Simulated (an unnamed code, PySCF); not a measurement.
C$_{2}$H$_{7}$ClN$_{2}$Sn (SMILES C=[CH][Sn]([NH2])([NH2])[Cl]), singlet, at a GFN2-xTB geometry (such geometries of metal compounds can be far from the true shape) (all electrons, no relativity), with bond 8-1 at 2.4 times its length. Base run: CASSCF(2,4)/STO-3G (PySCF).

PySCF was given this input:
```python
from pyscf import gto, scf, mcscf
import numpy

mol = gto.Mole()
mol.atom = '''
    C     2.88456040   -0.40779447   -0.26587523
    C     1.77537605   -0.55575864   -0.95623864
    Sn   -0.19863721    0.01589381   -0.22873258
    N    -1.04457781    1.80188759   -0.77724274
    N    -1.56682769   -1.34802943   -0.89005088
    Cl   -0.15105011    0.12777130    2.09973325
    H     2.89584754    0.00439409    0.73011328
    H     5.18455912   -1.12709713   -1.22961858
    H     1.77155044   -0.97888350   -1.94871736
    H    -1.08006475    1.92369688   -1.78196911
    H    -0.55226305    2.60424008   -0.40333933
    H    -2.51235007   -0.99135382   -0.81406668
    H    -1.54568109   -2.21708054   -0.36968323
'''
mol.basis = 'sto-3g'
mol.verbose = 4
mol.build()

mf = scf.RHF(mol)
mf.kernel()
mc = mcscf.CASSCF(mf, 4, 2)
mc.fix_spin_(ss=0.0)
mc.kernel()
occ = numpy.linalg.eigvalsh(mc.fcisolver.make_rdm1(mc.ci, mc.ncas, mc.nelecas))[::-1]
ss = mc.fcisolver.spin_square(mc.ci, mc.ncas, mc.nelecas)[0]
print('natural occupations', occ.round(4), ' <S^2>', round(ss, 4))
```

Programs used: unnamed code, PySCF; a row that names a program was run with it.

The base run was repeated with changes; each row names its change, and settings that it needs were set with it.

| change | ΔE vs base (kcal/mol) | natural occupations | <S^2> of the state |
|---|---|---|---|
| base | 0.000 | 1.31 0.69 0.00 0.00 | 0.00 |
| conv_tol = 1e-5 | 0.004 | 1.31 0.69 0.00 0.00 | 0.00 |
| active space = 6 electrons, 5 orbitals | ? | ? | 0.00 |
| active space = 2 electrons, 2 orbitals | 0.006 | 1.31 0.69 | 0.00 |
| fix_spin_ = off | 0.000 | 1.31 0.69 0.00 0.00 | 0.00 |
| solver = newton | 0.000 | 1.31 0.69 0.00 0.00 | 0.00 |
| code = unnamed; correction = SC-NEVPT2, all electrons | -143.1 | - | - |
| state_average = 2 states | 6.85 | - | - |
| active space = 6 electrons, 7 orbitals | ? | ? | 0.00 |
| code = unnamed | 0.011 | - | - |
| orbitals = fixed (CASCI); correction = SC-NEVPT2 | ? | ? | 0.00 |

Complete the blanks.


- active space = 6 electrons, 5 orbitals, ΔE vs base (kcal/mol): -31.31
- active space = 6 electrons, 5 orbitals, natural occupations: 1.99 1.87 1.31 0.69 0.13
- active space = 6 electrons, 7 orbitals, ΔE vs base (kcal/mol): -43.76
- active space = 6 electrons, 7 orbitals, natural occupations: 1.97 1.88 1.31 0.69 0.12 0.03 0.00
- orbitals = fixed (CASCI); correction = SC-NEVPT2, ΔE vs base (kcal/mol): -150.1
- orbitals = fixed (CASCI); correction = SC-NEVPT2, natural occupations: 1.36 0.64 0.00 0.00

Active orbitals are taken around the Fermi level unless the row says otherwise; CASSCF can end in different local minima, and two programs can end on different orbitals. State-averaged rows give the lowest state.

The unnamed code warned in this series: the state or the total is in doubt.
